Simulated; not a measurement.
Problem. Predict a relaxed structure of cis-Ni(H2O)2(acac)2 (C10H18NiO6), charge 0, triplet, at PBE-D4/def2-SVP.

Solution. 
| atom | x (Å) | y (Å) | z (Å) |
| --- | --- | --- | --- |
| Ni1 | -0.546 | -0.909 | -0.242 |
| O2 | -1.725 | -2.316 | 1.085 |
| H3 | -2.381 | -1.575 | 1.015 |
| H4 | -1.193 | -2.059 | 1.864 |
| O5 | -1.141 | -2.386 | -1.745 |
| H6 | -1.538 | -2.972 | -1.067 |
| H7 | -0.200 | -2.679 | -1.745 |
| O8 | 0.093 | -0.129 | 1.487 |
| C9 | 1.337 | -0.078 | 1.789 |
| C10 | 1.680 | 0.841 | 2.945 |
| C11 | 2.379 | -0.797 | 1.152 |
| C12 | 2.214 | -1.741 | 0.110 |
| C13 | 3.424 | -2.474 | -0.427 |
| O14 | 1.095 | -2.049 | -0.428 |
| H15 | 2.747 | 0.801 | 3.231 |
| H16 | 1.416 | 1.883 | 2.667 |
| H17 | 1.053 | 0.581 | 3.822 |
| H18 | 3.400 | -0.635 | 1.524 |
| H19 | 4.355 | -2.232 | 0.118 |
| H20 | 3.556 | -2.218 | -1.499 |
| H21 | 3.247 | -3.568 | -0.382 |
| O22 | -2.331 | -0.050 | -0.026 |
| C23 | -2.564 | 1.167 | -0.359 |
| C24 | -3.915 | 1.708 | 0.060 |
| C25 | -1.674 | 1.996 | -1.074 |
| C26 | -0.388 | 1.629 | -1.560 |
| C27 | 0.394 | 2.641 | -2.376 |
| O28 | 0.192 | 0.507 | -1.392 |
| H29 | -4.072 | 2.758 | -0.246 |
| H30 | -4.716 | 1.078 | -0.379 |
| H31 | -4.017 | 1.631 | 1.162 |
| H32 | -2.017 | 3.015 | -1.298 |
| H33 | -0.077 | 3.642 | -2.393 |
| H34 | 0.488 | 2.273 | -3.420 |
| H35 | 1.424 | 2.718 | -1.973 |
The metal has 6 neighbours: O 2.26 Å, O 2.19 Å, O 2.00 Å, O 2.01 Å, O 1.99 Å, O 1.97 Å. This is one stationary point.

Run time: the PBE-D4/def2-SVP relaxation behind this (35 atoms in its input) needed 2.4 min (wall time) on one NVIDIA H100 GPU, with 2 threads of AMD EPYC 7R13. The command was `dft run in.yaml --threads 2 --pin off --events-out ev --progress --plain --max-ram 22528MiB --backend cuda --devices 0, --max-vram 18GiB`. The host and GPU were shared with other jobs. The program was a development build.
